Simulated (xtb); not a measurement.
The xtb input:
```
$ xtb mol.xyz --gfn 1 --chrg 1 --uhf 1 --json

# file mol.xyz
10

C      1.71665213     0.23385619    -0.65421520
C      0.68274168    -0.14002771     0.14349386
C     -0.68274168     0.14002771    -0.14349386
C     -1.71665213    -0.23385619     0.65421520
H      1.60973557     0.96661348    -1.44374069
H      2.70290166    -0.19391727    -0.52929052
H      0.88858126    -0.68913391     1.05875241
H     -0.88858126     0.68913391    -1.05875241
H     -2.70290166     0.19391727     0.52929052
H     -1.60973557    -0.96661348     1.44374069
```

Question: Estimate the Mulliken partial charges in atom order that xtb 6.7.1 with GFN1-xTB returns for this input.

Answer: C1 0.10, C2 0.06, C3 0.06, C4 0.10, H5 0.11, H6 0.12, H7 0.10, H8 0.10, H9 0.12, H10 0.11

Question: What total energy does GFN1-xTB give?

Answer: -11.082090 Ha
